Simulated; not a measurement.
Reactions of `N[SiH2]C(F)[SiH3]`.

Isolated molecules relaxed with PBE0-D4/def2-TZVP; ΔE leaves out vibrations. CCSD(T)/CBS adds triple-zeta CCSD(T) − MP2 to the extrapolated MP2 energy (def2 sets, frozen cores). This one scheme is used for every species. DFT in def2-TZVPP. def2 core potentials past Kr. For As, Br, Ga, In, Te outer-core shells are correlated without core-valence functions, which leaves a few kJ/mol of doubt a bond. Scalar relativity is left out up to krypton. Each species was taken in one conformer, which may not be the lowest. Close contacts that the SMILES don't draw, and that count in the energies: Ga···F 2.17 Å in `FC([SiH3])[O][GaH][Br]`.

```csv
reaction,ωB97X-V (kJ/mol),CCSD(T)/CBS(def2) (kJ/mol)
`N[SiH2]C(F)[SiH3]` + `[OH][Al]([F])[F]` → `[F][Al]([F])[O][SiH3]` + `N[SiH2]CF`,-116,-117
`N[SiH2]C(F)[SiH3]` + `N[SiH](F)S` → `N[SiH2]S[SiH](N)F` + `FC[SiH3]`,-79,-81
`N[SiH2]C(F)[SiH3]` + `C[SiH2]O[SiH2]F` → `C[SiH2]O[SiH2]N` + `F[SiH2]C(F)[SiH3]`,8,9
`N[SiH2]C(F)[SiH3]` + `[OH][GaH][Br]` → `FC([SiH3])[O][GaH][Br]` + `N[SiH3]`,43,50
`N[SiH2]C(F)[SiH3]` + `[OH][In]([Cl])[O][SiH3]` → `[SiH3][O][In]([Cl])[O][SiH3]` + `N[SiH2]CF`,-108,-111
`N[SiH2]C(F)[SiH3]` + `B[TeH]` → `B[Te][SiH2]N` + `FC[SiH3]`,-60,-67
`N[SiH2]C(F)[SiH3]` + `BS` → `BSC(F)[SiH3]` + `N[SiH3]`,38,37
`N[SiH2]C(F)[SiH3]` + `CCO` → `CCO[SiH2]N` + `FC[SiH3]`,-116,-117
`N[SiH2]C(F)[SiH3]` + `CO[AsH2]` → `CO[AsH][SiH3]` + `N[SiH2]CF`,-24,-26
`N[SiH2]C(F)[SiH3]` + CH₃OH → `CO[SiH2]N` + `FC[SiH3]`,-115,-116
```

Largest T1 diagnostic: 0.015, for `[OH][In]([Cl])[O][SiH3]`.

Wall times of runs on species here (5 to 14 atoms): PBE0-D4/def2-TZVPP single point (25 runs), 0.55 to 18 s each on 2 to 4 threads, plus one NVIDIA H100 GPU for 2 of the runs; PBE0-D4/def2-TZVP vibrational analysis (18 runs), 8 s to 13 min each on 2 to 4 threads, plus one NVIDIA H100 GPU for one of the runs. They ran on various AMD EPYC and Arm Neoverse processors (where recorded). Some hosts and some GPUs were shared with other jobs. The program was a development build.
